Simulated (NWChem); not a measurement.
System: BAsH6; SMILES of its parts B.[AsH3]

The following NWChem deck was run.

```
start job
memory heap 200 mb stack 900 mb global 1100 mb
geometry units angstroms noautosym nocenter noautoz
  B      0.000000     0.000000    -1.695392
  H      0.885400     0.793820    -1.963250
  H      0.244768    -1.163689    -1.963250
  H     -1.130168     0.369869    -1.963250
  As     0.000000     0.000000     0.355430
  H      1.256448    -0.415688     1.082928
  H     -0.988220    -0.880272     1.082928
  H     -0.268228     1.295960     1.082928
end
basis spherical
  B library def2-svpd
  H library def2-svpd
  As library def2-svpd
end
dft
  xc xpbe96 cpbe96
  iterations 150
end
tddft
  cis
  nroots 8
  notriplet
end
task tddft energy
```

Parts of the log:

```
             Northwest Computational Chemistry Package (NWChem) 7.3.0
             --------------------------------------------------------

                             Geometry "geometry" -> ""
                             -------------------------

 Output coordinates in angstroms (scale by  1.889725989 to convert to a.u.)

  No.       Tag          Charge          X              Y              Z
 ---- ---------------- ---------- -------------- -------------- --------------
    1 B                    5.0000     0.00000000     0.00000000    -1.69539200
    2 H                    1.0000     0.88540000     0.79382000    -1.96325000
    3 H                    1.0000     0.24476800    -1.16368900    -1.96325000
    4 H                    1.0000    -1.13016800     0.36986900    -1.96325000
    5 As                  33.0000     0.00000000     0.00000000     0.35543000
    6 H                    1.0000     1.25644800    -0.41568800     1.08292800
    7 H                    1.0000    -0.98822000    -0.88027200     1.08292800
    8 H                    1.0000    -0.26822800     1.29596000     1.08292800

 Effective nuclear repulsion energy (a.u.)     109.2889194357

  pbe96 is a nonlocal functional; adding pw91lda local functional.

                                 NWChem DFT Module
                                 -----------------

 Summary of "ao basis" -> "ao basis" (spherical)
 ------------------------------------------------------------------------------
       Tag                 Description            Shells   Functions and Types
 ---------------- ------------------------------  ------  ---------------------
 B                         def2-svpd                 8       20   4s2p2d
 H                         def2-svpd                 4        8   2s2p
 As                        def2-svpd                14       38   6s4p4d

            General Information
            -------------------
          SCF calculation type: DFT
          Wavefunction type:  closed shell.
          No. of atoms     :     8
          No. of electrons :    44
           Alpha electrons :    22
            Beta electrons :    22
          Charge           :     0
          Spin multiplicity:     1
          Use of symmetry is: off; symmetry adaption is: off
          Maximum number of iterations: 150
          AO basis - number of functions:   106
                     number of shells:    46
          Convergence on energy requested:  1.00D-06
          Convergence on density requested:  1.00D-05
          Convergence on gradient requested:  5.00D-04

              XC Information
              --------------
          PerdewBurkeErnzerhof Exchange Functional  1.000
            Perdew 1991 LDA Correlation Functional  1.000 local
           PerdewBurkeErnz. Correlation Functional  1.000 non-local

             Grid Information
             ----------------
          Grid used for XC integration:  medium
          Radial quadrature: Mura-Knowles
          Angular quadrature: Lebedev.
          Tag              B.-S. Rad. Rad. Pts. Rad. Cut. Ang. Pts.
          ---              ---------- --------- --------- ---------
          B                   0.85       49          10.0       434
          H                   0.35       45          11.0       434
          As                  1.15      112          10.0       590
          Grid pruning is: on
          Number of quadrature shells:   431
          Spatial weights used:  Erf1

      Superposition of Atomic Density Guess
      -------------------------------------

 Sum of atomic energies:       -2261.35964514

      Non-variational initial energy
      ------------------------------

 Total energy =   -2262.267411
 1-e energy   =   -3366.576459
 2-e energy   =     995.020128
 HOMO         =      -0.365034
 LUMO         =       0.056909

[...]

                                NWChem TDDFT Module
                                -------------------

            General Information
            -------------------
           No. of orbitals :     212
            Alpha orbitals :     106
             Beta orbitals :     106
        Alpha frozen cores :       0
         Beta frozen cores :       0
     Alpha frozen virtuals :       0
      Beta frozen virtuals :       0
         Spin multiplicity :       1
    Number of AO functions :     106
        Use of symmetry is : off
      Symmetry adaption is : off
         Schwarz screening :  0.10D-07

              XC Information
              --------------
   PerdewBurkeErnzerhof Exchange Functional   1.00
     Perdew 1991 LDA Correlation Functional   1.00 local
    PerdewBurkeErnz. Correlation Functional   1.00 non-local

             TDDFT Information
             -----------------
          Calculation type : Tamm-Dancoff TDDFT
         Wavefunction type : Restricted singlets
          No. of electrons :      44
           Alpha electrons :      22
            Beta electrons :      22
              No. of roots :       8
          Max subspacesize :    5600
            Max iterations :     100
               Target root :       1
           Target symmetry : none
      Symmetry restriction : off
                 Algorithm : Optimal
        Davidson threshold :  0.10D-03

    8 smallest eigenvalue differences (eV)
--------------------------------------------------------
  No. Spin  Occ  Vir  Irrep   E(Occ)    E(Vir)   E(Diff)
--------------------------------------------------------
    1    1   22   23 a        -0.267    -0.035     6.313
    2    1   21   23 a        -0.267    -0.035     6.313
    3    1   22   24 a        -0.267    -0.022     6.688
    4    1   21   24 a        -0.267    -0.022     6.688
    5    1   22   25 a        -0.267    -0.022     6.688
    6    1   21   25 a        -0.267    -0.022     6.688
    7    1   20   23 a        -0.281    -0.035     6.693
    8    1   20   24 a        -0.281    -0.022     7.068
--------------------------------------------------------

  Entering Davidson iterations
  Restricted singlet excited states

  Iter   NTrls   NConv    DeltaV     DeltaE      Time
  ----  ------  ------  ---------  ---------  ---------
    1      8       0     0.10E+00   0.10+100        8.2
    2     16       0     0.39E-01   0.17E-01        8.1
    3     24       1     0.33E-01   0.17E-01        8.6
    4     31       4     0.53E-02   0.18E-02        7.9
    5     35       6     0.10E-02   0.31E-04        6.7
    6     37       8     0.74E-04   0.77E-06        5.2
  ----  ------  ------  ---------  ---------  ---------
  Convergence criterion met

  Ground state a       -2263.600899810868 a.u.

  ----------------------------------------------------------------------------
  Root   1 singlet a              0.233840780 a.u.                6.3631 eV
  ----------------------------------------------------------------------------
     Transition Moments    X  0.03321   Y  0.04289   Z -0.00000
     Dipole Oscillator Strength                    0.0004586970
     Electric Quadrupole                           0.0000000704
     Magnetic Dipole                               0.0000009834
     Total Oscillator Strength                     0.0004597508

     Occ.   21  a   ---  Virt.   24  a       -0.05094
     Occ.   21  a   ---  Virt.   25  a        0.05783
     Occ.   22  a   ---  Virt.   23  a       -0.99197
     Occ.   22  a   ---  Virt.   24  a        0.05783
     Occ.   22  a   ---  Virt.   25  a        0.05094
  ----------------------------------------------------------------------------
  Root   2 singlet a              0.233840874 a.u.                6.3631 eV
  ----------------------------------------------------------------------------
     Transition Moments    X  0.04296   Y -0.03322   Z -0.00000
     Dipole Oscillator Strength                    0.0004597509
     Electric Quadrupole                           0.0000000704
     Magnetic Dipole                               0.0000009832
     Total Oscillator Strength                     0.0004608045

     Occ.   21  a   ---  Virt.   23  a       -0.99198
     Occ.   21  a   ---  Virt.   24  a       -0.05783
     Occ.   21  a   ---  Virt.   25  a       -0.05094
     Occ.   22  a   ---  Virt.   24  a       -0.05094
     Occ.   22  a   ---  Virt.   25  a        0.05783
  ----------------------------------------------------------------------------
  Root   3 singlet a              0.245830512 a.u.                6.6894 eV
  ----------------------------------------------------------------------------
     Transition Moments    X  0.00000   Y  0.00001   Z  0.00065
     Dipole Oscillator Strength                    0.0000000691
     Electric Quadrupole                           0.0000000000
     Magnetic Dipole                               0.0000003459
     Total Oscillator Strength                     0.0000004151

     Occ.   21  a   ---  Virt.   24  a        0.15642
     Occ.   21  a   ---  Virt.   25  a        0.68953
     Occ.   22  a   ---  Virt.   24  a       -0.68961
     Occ.   22  a   ---  Virt.   25  a        0.15641
  ----------------------------------------------------------------------------
  Root   4 singlet a              0.248731753 a.u.                6.7683 eV
  ----------------------------------------------------------------------------
     Transition Moments    X  0.00001   Y -0.00000   Z -0.23338
     Dipole Oscillator Strength                    0.0090317924
     Electric Quadrupole                           0.0000000041
     Magnetic Dipole                               0.0000000000
     Total Oscillator Strength                     0.0090317964

[...]
```

Level: PBE/def2-SVPD, TDA. Structure relaxed at the PBE0/def2-SVP level.
